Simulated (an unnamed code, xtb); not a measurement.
**Ranking isomers of C6H6BN**

10 gas-phase structures of C6H6BN, from a drawn sample of its isomers (lower ones may exist). Each was relaxed with GFN2-xTB:

A. `Bc1[nH]ccc1C#C`, a singlet
B. `Bn1ccc(C#C)c1`, a singlet
C. `Bc1ccc(C#C)[nH]1`, a singlet
D. `Bn1cccc1C#C`, a singlet
E. `Bc1cc[nH]c1C#C`, a singlet
F. `Bc1cccn1C#C`, a singlet
G. `Bc1ccn(C#C)c1`, a singlet
H. `Bc1cc(C#C)c[nH]1`, a singlet
I. `Bc1c[nH]c(C#C)c1`, a singlet
J. `Bc1c[nH]cc1C#C`, a singlet

Estimate their order in r2SCAN-D4/def2-SVP//GFN2-xTB energy at these geometries, lowest first.

Calculated order at r2SCAN-D4/def2-SVP//GFN2-xTB: D (0.000), B (0.010), C (0.428), A (0.457), H (0.471), I (0.611), E (0.617), J (0.654), F (1.145), G (1.314) eV. Less than 1 kcal/mol parts D and B; C and A; A and H; I and E; E and J, so the order within those pairs means little.

Energies above the lowest of each column, in eV; the last columns are at r2SCAN-D4/def2-SVP geometries and were run for some of them only (a dash: not run or not comparable):

```tsv
structure	GFN2-xTB	HF/STO-3G	r2SCAN-D4/def2-SVP//GFN2-xTB	r2SCAN-D4/def2-SVP	CCSD(T)/def2-SVP + ΔMP2/def2-TZVPP
D	0.000	0.030	0.000	0.000	0.026
B	0.016	0.000	0.010	0.011	0.000
C	0.791	0.992	0.428	0.439	0.611
A	0.819	0.995	0.457	0.469	0.623
H	0.852	0.977	0.471	0.480	0.620
I	0.972	1.088	0.611	0.614	0.740
E	0.951	1.123	0.617	–	–
J	1.011	1.119	0.654	–	–
F	0.800	1.448	1.145	–	–
G	0.943	1.547	1.314	–	–
```

CCSD(T)/def2-SVP + ΔMP2/def2-TZVPP has B and D within 1 kcal/mol of each other at the bottom, and every level picks one of them. CCSD(T)/def2-SVP + ΔMP2/def2-TZVPP orders those it was run on as B (0.000), D (0.026), C (0.611), H (0.620), A (0.623), I (0.740) eV. Less than 1 kcal/mol parts B and D; C and H; H and A, so the order within those pairs means little. Flexible structures stand in one conformer each, not always the lowest. Frequencies (GFN2-xTB) were run for A, B, C, D, H, I alone. ΔMP2 is the change of the MP2 energy from the smaller to the larger basis.

Over these structures GFN2-xTB departs from r2SCAN-D4/def2-SVP//GFN2-xTB by 0.258 eV on average once a common shift is removed. The r2SCAN-D4/def2-SVP//GFN2-xTB energy: about 1.6 s on a shared host (unnamed code, xtb 6.7.1).

Hardware used for the timed runs behind this: 2 threads of Intel Xeon 6975P-C (Granite Rapids). The machines were shared, and the unnamed code was a development build.
